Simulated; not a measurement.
The gradient vanishes at this geometry of C2H6Al2.

```xyz
10

C      0.0872    -1.2866    -0.6867
C      0.0061    -0.0900    -0.0479
Al     1.7075     0.8364     0.2269
Al    -1.7960     0.4692     0.4700
H     -0.7921    -1.9136    -0.9065
H      1.0385    -1.7215    -1.0337
H      1.7899     2.2539     0.9611
H      3.0330     0.1178    -0.3155
H     -3.0060    -0.5154     0.1041
H     -2.0680     1.8498     1.2282
```
Charge 0, spin multiplicity 1.

**Question.** A frequency calculation with PBE/def2-TZVP, restricted as run follows. What does it show?

**Answer.** Minimum. Vibrational wavenumbers (cm⁻¹): 91, 125, 132, 203, 204, 414, 460, 476, 557, 604, 642, 741, 773, 778, 1013, 1113, 1400, 1545, 1840, 1848, 1863, 1871, 2955, 3013. The multiplicity was held at 1; other spin states were not compared, and one may lie lower.
